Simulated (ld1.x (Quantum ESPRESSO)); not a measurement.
# PBE TM dataset for Cu (Z = 29), scalar-relativistic all-electron reference.

ld1.x (Quantum ESPRESSO) 7.5 was run on this input:

```
&input
   title='Cu', zed=29., rel=1, dft='PBE', iswitch=3,
   config='[Ar] 3d10 4s0.5 4p0',
   nld=3, rlderiv=1.25, eminld=-11.0, emaxld=5.0, deld=0.04
 /
 &inputp
   pseudotype=2, tm=.true., lloc=1,
   nlcc=.true., rcore=0.55,
   file_pseudopw='Cu.UPF', file_wfcaegen='ae.wfc', file_wfcncgen='nc.wfc', file_beta='beta', file_chi='chi'
 /
3
3S  1  0   2.00   0.00  1.05  1.05  0.0
3D  3  2  10.00   0.00  1.15  1.15  0.0
3P  2  1   6.00   0.00  0.70  0.70  0.0
 &test
   configts(1)='3s2 3p6 3d10 4s0.5 4p0'
 /
```

Command:

```bash
ld1.x < Cu.in > Cu.out
```

Output (shortened: banner, matrices, multipoles, cross overlaps and the repeated all-electron block are left out):

```
Program LD1 v.7.5
     --------------------------- All-electron run ----------------------------

     Cu
     scalar relativistic calculation

     atomic number is 29.00
     dft =PBE   lsd =0 sic =0 latt =0  beta=0.20 tr2=1.0E-14
     Exchange-correlation= PBE
                           (   1   4   3   4   0   0   0)
     mesh =1199 r(mesh) = 100.25372 a.u. xmin = -7.00 dx = 0.01250
     1 Ry =  13.60569312 eV, c = 137.03599908

     n l     nl                  e(Ry)          e(Ha)          e(eV)
     1 0     1S 1( 2.00)      -650.8493      -325.4246     -8855.2552
     2 0     2S 1( 2.00)       -78.3821       -39.1911     -1066.4429
     2 1     2P 1( 6.00)       -67.6890       -33.8445      -920.9554
     3 0     3S 1( 2.00)        -8.7305        -4.3653      -118.7845
     3 1     3P 1( 6.00)        -5.6036        -2.8018       -76.2404
     3 2     3D 1(10.00)        -0.6711        -0.3355        -9.1305
     4 0     4S 1( 0.50)        -0.5952        -0.2976        -8.0977
     4 1     4P 1( 0.00)        -0.2513        -0.1257        -3.4194

     final scf error:  2.2E-15 reached in  28 iterations

     Etot =   -3309.469123 Ry,   -1654.734561 Ha,  -45027.621283 eV

     Ekin =    3358.706701 Ry,    1679.353350 Ha,   45697.532660 eV
     Encl =   -7960.415538 Ry,   -3980.207769 Ha, -108306.970940 eV
     Eh   =    1427.162622 Ry,     713.581311 Ha,   19417.536678 eV
     Exc  =    -134.922908 Ry,     -67.461454 Ha,   -1835.719681 eV

     normalization and overlap integrals

     s(1S/1S) =  1.000000  <r> =   0.0521  <r2> =    0.0037  r(max) =   0.0341
     s(2S/2S) =  1.000000  <r> =   0.2352  <r2> =    0.0653  r(max) =   0.1960
     s(2P/2P) =  1.000000  <r> =   0.2064  <r2> =    0.0523  r(max) =   0.1585
     s(3S/3S) =  1.000000  <r> =   0.7123  <r2> =    0.5869  r(max) =   0.6112
     s(3P/3P) =  1.000000  <r> =   0.7500  <r2> =    0.6660  r(max) =   0.6189
     s(3D/3D) =  1.000000  <r> =   1.0309  <r2> =    1.4945  r(max) =   0.6036
     s(4S/4S) =  1.000000  <r> =   2.7469  <r2> =    8.8041  r(max) =   2.1874
     s(4P/4P) =  1.000000  <r> =   3.9806  <r2> =   18.7985  r(max) =   3.1040

     ------------------------ End of All-electron run ------------------------

     --------------------- Generating NC pseudopotential ---------------------

      Generating local pot.: lloc=1, matching radius rcloc =   0.7000

      Computing core charge for nlcc:

       r > 0.55 : true rho core
       r < 0.55 : rho core = a sin(br)/r    a=   3.76  b=   5.08

      Integrated core pseudo-charge :   0.97

      Wfc   3S  rcut= 1.059  Using Troullier-Martins method

      Wfc   3D  rcut= 1.142  Using Troullier-Martins method

     ------------------- End of pseudopotential generation -------------------

     Computing logarithmic derivative in   1.25417
     Computing logarithmic derivative in   1.25417
     Computing the partial wave expansion
     R is outside the sphere for l=    0 j= 0.00
       no projector for channel:   1
     R is outside the sphere for l=    2 j= 0.00

     ---------------------- Testing the pseudopotential ----------------------

     Cu
     scalar relativistic calculation

     atomic number is 29.00   valence charge is 19.00
     dft =PBE   lsd =0 sic =0 latt =0  beta=0.20 tr2=1.0E-14
     mesh =1199 r(mesh) = 100.25372 xmin = -7.00 dx = 0.01250

     n l     nl             e AE (Ry)        e PS (Ry)    De AE-PS (Ry)
     1 0     3S   1( 2.00)       -8.73050       -8.73051        0.00001
     2 1     3P   1( 6.00)       -5.60357       -5.60379        0.00023
     3 2     3D   1(10.00)       -0.67108       -0.67109        0.00000
     2 0     4S   1( 0.50)       -0.59517       -0.61416        0.01899  !
     3 1     4P   1( 0.00)       -0.25132       -0.25164        0.00032

     eps = 3.3E-15  iter = 15

     Etot =   -3309.469123 Ry,   -1654.734561 Ha,  -45027.621283 eV
     Etotps =  -391.882351 Ry,    -195.941175 Ha,   -5331.831006 eV

     Ekin =     224.120578 Ry,     112.060289 Ha,    3049.315800 eV
     Encl =    -887.315558 Ry,    -443.657779 Ha,  -12072.543191 eV
     Ehrt =     343.735929 Ry,     171.867965 Ha,    4676.765571 eV
     Ecxc =     -39.442788 Ry,     -19.721394 Ha,    -536.646473 eV
     (Ecc =      -0.863393 Ry,      -0.431696 Ha,     -11.747060 eV)
     Epseu=     -32.980511 Ry,     -16.490256 Ha,    -448.722713 eV

     ---------------------- End of pseudopotential test ----------------------
```

ld1.x takes every shell without a wave as core, so the model core holds the 4s electrons as well and exchange and correlation see them twice. This cancels in the reference configuration, but the file is broken for other ones, and its errors say nothing about a proper core correction.

Generation and configuration tests took about 1.2 s on one core of a shared server CPU.

Transferability test of the new file with ld1.x, input:

```
&input
   title='Cu', zed=29., rel=1, dft='PBE', iswitch=2,
   config='[Ar] 3d10 4s0.5 4p0'
 /
 &test
   file_pseudo='Cu.UPF', nconf=8,
   configts(1)='3s2 3p6 3d10 4s0.5 4p0',
   configts(2)='3s2 3p6 3d10 4s1 4p0',
   configts(3)='3s2 3p6 3d10 4s0 4p0',
   configts(4)='3s2 3p6 3d9 4s0 4p0',
   configts(5)='3s2 3p6 3d9 4s2 4p0',
   configts(6)='3s2 3p6 3d9 4s1 4p1',
   configts(7)='3s1 3p6 3d10 4s1 4p0',
   configts(8)='3s2 3p6 3d8 4s0 4p0'
 /
```

```bash
ld1.x < Cu.test.in > Cu.test.out
```

Pseudopotential blocks of its output, shortened (energy terms left out):

```
     ---------------------- Testing the pseudopotential ----------------------

     n l     nl             e AE (Ry)        e PS (Ry)    De AE-PS (Ry)
     1 0     3S   1( 2.00)       -8.73050       -8.73051        0.00001
     2 1     3P   1( 6.00)       -5.60357       -5.60379        0.00023
     3 2     3D   1(10.00)       -0.67108       -0.67109        0.00000
     2 0     4S   1( 0.50)       -0.59517       -0.61416        0.01899  !
     3 1     4P   1( 0.00)       -0.25132       -0.25164        0.00032

     eps = 3.1E-15  iter = 15

     Etot =   -3309.469123 Ry,   -1654.734561 Ha,  -45027.621283 eV
     Etotps =  -391.882351 Ry,    -195.941175 Ha,   -5331.831006 eV

     ---------------------- End of pseudopotential test ----------------------

          ---------------------- Testing the pseudopotential ----------------------

     n l     nl             e AE (Ry)        e PS (Ry)    De AE-PS (Ry)
     1 0     3S   1( 2.00)       -8.43051       -8.42270       -0.00781  !
     2 1     3P   1( 6.00)       -5.30241       -5.29486       -0.00755  !
     3 2     3D   1(10.00)       -0.37027       -0.36234       -0.00793  !
     2 0     4S   1( 1.00)       -0.33878       -0.34824        0.00946  !
     3 1     4P   1( 0.00)       -0.05121       -0.04522       -0.00599  !

     eps = 1.6E-15  iter = 13

     Etot =   -3309.701531 Ry,   -1654.850765 Ha,  -45030.783357 eV
     Etotps =  -392.121877 Ry,    -196.060938 Ha,   -5335.089921 eV
     dEtot_ae =      -0.232408 Ry
     dEtot_ps =      -0.239526 Ry,   Delta E=       0.007118 Ry

     ---------------------- End of pseudopotential test ----------------------

          ---------------------- Testing the pseudopotential ----------------------

     n l     nl             e AE (Ry)        e PS (Ry)    De AE-PS (Ry)
     1 0     3S   1( 2.00)       -9.06400       -9.07230        0.00831  !
     2 1     3P   1( 6.00)       -5.93825       -5.94670        0.00845  !
     3 2     3D   1(10.00)       -1.00387       -1.01227        0.00840  !
     2 0     4S   1( 0.00)       -0.87409       -0.90322        0.02913  !
     3 1     4P   1( 0.00)       -0.48142       -0.49181        0.01039  !

     eps = 7.9E-17  iter = 10

     Etot =   -3309.102669 Ry,   -1654.551334 Ha,  -45022.635421 eV
     Etotps =  -391.503886 Ry,    -195.751943 Ha,   -5326.681725 eV
     dEtot_ae =       0.366454 Ry
     dEtot_ps =       0.378465 Ry,   Delta E=      -0.012011 Ry

     ---------------------- End of pseudopotential test ----------------------

          ---------------------- Testing the pseudopotential ----------------------

     n l     nl             e AE (Ry)        e PS (Ry)    De AE-PS (Ry)
     1 0     3S   1( 2.00)      -10.31083      -10.32511        0.01428  !
     2 1     3P   1( 6.00)       -7.17487       -7.18903        0.01416  !
     3 2     3D   1( 9.00)       -2.17762       -2.19039        0.01277  !
     2 0     4S   1( 0.00)       -1.64243       -1.69121        0.04878  !
     3 1     4P   1( 0.00)       -1.12816       -1.14812        0.01996  !

     eps = 8.5E-15  iter = 17

     Etot =   -3307.534761 Ry,   -1653.767381 Ha,  -45001.302955 eV
     Etotps =  -389.925089 Ry,    -194.962545 Ha,   -5305.201102 eV
     dEtot_ae =       1.934361 Ry
     dEtot_ps =       1.957262 Ry,   Delta E=      -0.022900 Ry

     ---------------------- End of pseudopotential test ----------------------

          ---------------------- Testing the pseudopotential ----------------------

     n l     nl             e AE (Ry)        e PS (Ry)    De AE-PS (Ry)
     1 0     3S   1( 2.00)       -8.81962       -8.79740       -0.02222  !
     2 1     3P   1( 6.00)       -5.68196       -5.66037       -0.02159  !
     3 2     3D   1( 9.00)       -0.69958       -0.67677       -0.02282  !
     2 0     4S   1( 2.00)       -0.42717       -0.43376        0.00660  !
     3 1     4P   1( 0.00)       -0.08609       -0.07521       -0.01087  !

     eps = 8.8E-16  iter = 15

     Etot =   -3309.556741 Ry,   -1654.778371 Ha,  -45028.813395 eV
     Etotps =  -391.999861 Ry,    -195.999931 Ha,   -5333.429816 eV
     dEtot_ae =      -0.087619 Ry
     dEtot_ps =      -0.117510 Ry,   Delta E=       0.029892 Ry

     ---------------------- End of pseudopotential test ----------------------

          ---------------------- Testing the pseudopotential ----------------------

     n l     nl             e AE (Ry)        e PS (Ry)    De AE-PS (Ry)
     1 0     3S   1( 2.00)       -8.97493       -8.96579       -0.00915  !
     2 1     3P   1( 6.00)       -5.83772       -5.82893       -0.00879  !
     3 2     3D   1( 9.00)       -0.85163       -0.84113       -0.01049  !
     2 0     4S   1( 1.00)       -0.52491       -0.54054        0.01563  !
     3 1     4P   1( 1.00)       -0.15499       -0.14689       -0.00810  !

     eps = 5.7E-15  iter = 16

     Etot =   -3309.200967 Ry,   -1654.600483 Ha,  -45023.972836 eV
     Etotps =  -391.623307 Ry,    -195.811653 Ha,   -5328.306530 eV
     dEtot_ae =       0.268156 Ry
     dEtot_ps =       0.259044 Ry,   Delta E=       0.009112 Ry

     ---------------------- End of pseudopotential test ----------------------

          ---------------------- Testing the pseudopotential ----------------------

     n l     nl             e AE (Ry)        e PS (Ry)    De AE-PS (Ry)
     1 0     3S   1( 1.00)       -9.60294       -9.60388        0.00093
     2 1     3P   1( 6.00)       -6.46440       -6.45980       -0.00460
     3 2     3D   1(10.00)       -1.45712       -1.45284       -0.00429
     2 0     4S   1( 1.00)       -1.00538       -1.03163        0.02625  !
     3 1     4P   1( 0.00)       -0.56686       -0.56607       -0.00078

     eps = 5.2E-15  iter = 17

     Etot =   -3300.717584 Ry,   -1650.358792 Ha,  -44908.550533 eV
     Etotps =  -383.139446 Ry,    -191.569723 Ha,   -5212.877723 eV
     dEtot_ae =       8.751539 Ry
     dEtot_ps =       8.742905 Ry,   Delta E=       0.008634 Ry

     ---------------------- End of pseudopotential test ----------------------

          ---------------------- Testing the pseudopotential ----------------------

     n l     nl             e AE (Ry)        e PS (Ry)    De AE-PS (Ry)
     1 0     3S   1( 2.00)      -11.81043      -11.83177        0.02134  !
     2 1     3P   1( 6.00)       -8.65850       -8.67806        0.01956  !
     3 2     3D   1( 8.00)       -3.59499       -3.60911        0.01412  !
     2 0     4S   1( 0.00)       -2.53770       -2.61268        0.07498  !
     3 1     4P   1( 0.00)       -1.91536       -1.94420        0.02884  !

     eps = 3.5E-15  iter = 16

     Etot =   -3304.666857 Ry,   -1652.333428 Ha,  -44962.283127 eV
     Etotps =  -387.043190 Ry,    -193.521595 Ha,   -5265.990875 eV
     dEtot_ae =       4.802266 Ry
     dEtot_ps =       4.839160 Ry,   Delta E=      -0.036894 Ry

     ---------------------- End of pseudopotential test ----------------------
```
